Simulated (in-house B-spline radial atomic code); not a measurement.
Settings and results of a run for Lr⁵⁺ (an excited or competing configuration). Level of theory: Dirac-Hartree-Fock, average of configuration, Fermi nucleus of rms radius 5.94651 fm; calculated with a B-spline radial code for spherical atoms.

Command:
```bash
python run_scf.py task.json out
```
Settings (nuclear radius in fm, mass in u):
```
Z                103
configuration    [Rn] 5f11 9g1
hamiltonian      dirac
method           hf
spin_polarised   False
nucleus          fermi
rms_radius       5.94651
atomic_mass      266.11987
speed_of_light   137.035999084
```

Output (hartree, bohr):
```
 radial grid: 80 intervals, B-splines of order 8, outer radius 60 bohr

 iter        energy (Eh)    residual
    1      -37670.382396    2.80e+00
    2      -37691.096948    6.22e-01
    3      -37698.446970    1.89e-01
    4      -37698.933033    6.70e-02
    5      -37698.984368    1.63e-02
    6      -37698.989471    5.17e-03
    7      -37698.990039    7.35e-04
    8      -37698.990056    1.93e-04
    9      -37698.990056    5.18e-06
   10      -37698.990056    6.44e-07

 total energy                    -37698.99006
 kinetic                           49576.9871
 electron-nucleus                -100226.8008
 electron-electron                 12950.8236

 first-order corrections (not in the total)
   Gaunt                            63.9942
   retardation                      -6.6324
   frequency dependence             -1.7360
   self-energy                      56.5742
   Uehling                         -17.0907
   Wichmann-Kroll                    1.0191
   recoil                            0.0412

 orbital      occ     eigenvalue          <r>       <r^2>       <1/r>       <r^4>     <1/r^3>       r_max    small
 1s1/2      2.000     -5669.3730    0.0114312  0.00018702     152.528 1.04699e-07           -    0.006498  1.67e-01
 2s1/2      2.000     -1117.9275    0.0470288  0.00269817     39.6935 1.33128e-05           -     0.04044  4.03e-02
 2p1/2      2.000     -1081.9506    0.0373897   0.0018054     39.7617 7.31989e-06           -     0.02777  4.06e-02
 2p3/2      4.000      -830.7386    0.0492038  0.00295596     25.9984 1.72666e-05     53584.6     0.03821  3.25e-02
 3s1/2      2.000      -297.9046     0.123265   0.0175721     14.2063 0.000472899           -       0.115  1.40e-02
 3p1/2      2.000      -281.3239     0.114999   0.0155912     14.1317 0.000392461           -      0.1057  1.40e-02
 3p3/2      4.000      -221.2626     0.136015   0.0215622     10.4847 0.000730559     14022.7       0.126  1.17e-02
 3d3/2      4.000      -195.8104     0.116666   0.0159883      10.366 0.000451223     2511.15     0.09615  1.15e-02
 3d5/2      6.000      -184.6282     0.122641   0.0175408     9.72747 0.000533222     1796.33      0.1014  1.10e-02
 4s1/2      2.000       -84.8712      0.26546    0.079722     6.07387  0.00908188           -       0.255  5.30e-03
 4p1/2      2.000       -77.0634     0.262147   0.0783992      5.9691  0.00898479           -      0.2501  5.20e-03
 4p3/2      4.000       -60.3600     0.300701    0.102795     4.75463   0.0153277     3961.79      0.2876  4.34e-03
 4d3/2      4.000       -48.1568     0.293867   0.0994873     4.57562   0.0151121     683.682      0.2742  4.11e-03
 4d5/2      6.000       -45.2309     0.304878    0.106848     4.35006   0.0173578     474.317      0.2846  3.90e-03
 5s1/2      2.000       -22.9454     0.538777    0.324523     2.74275    0.146738           -       0.517  1.84e-03
 5p1/2      2.000       -19.5803     0.553418    0.343971     2.63241    0.167726           -      0.5262  1.73e-03
 5p3/2      4.000       -15.1642     0.631544    0.447513     2.17822    0.284115        1017      0.5985  1.41e-03
 4f5/2      6.000       -29.1669     0.286701   0.0952508     4.10703   0.0155784     123.852      0.2365  3.53e-03
 4f7/2      8.000       -28.3502     0.291914   0.0985894     4.02282   0.0166211      114.08       0.241  3.45e-03
 5d3/2      4.000       -10.1528     0.684453     0.53128     1.96197    0.420199     152.619      0.6296  1.19e-03
 5d5/2      6.000        -9.4818     0.710552    0.572239     1.87209     0.48758     103.713      0.6523  1.11e-03
 6s1/2      2.000        -5.9064      1.14196     1.45267      1.1934     2.96738           -       1.063  4.98e-04
 6p1/2      2.000        -4.6992      1.22593     1.67892     1.10145     4.01636           -       1.129  4.36e-04
 6p3/2      4.000        -3.7943      1.42342     2.25722    0.912258     7.21726     189.974       1.308  3.24e-04
 5f5/2      4.714        -3.8143     0.887513    0.921283      1.4627     1.46321     17.8163      0.7406  7.17e-04
 5f7/2      6.286        -3.7005     0.907644    0.963957     1.42728     1.60671      16.067      0.7549  6.88e-04
 9g7/2      0.444        -0.2261       18.143     372.911    0.079216      183218  0.00670576       21.01  6.93e-06
 9g9/2      0.556        -0.2262       18.126     372.254    0.079366      182599  0.00677791       20.99  6.96e-06
```

Cost of the run: 1.5 s on 1 thread of Intel(R) Xeon(R) 6975P-C, on a shared host.

For the Dirac Hamiltonian the kinetic term is c α·p + (β - 1)c².
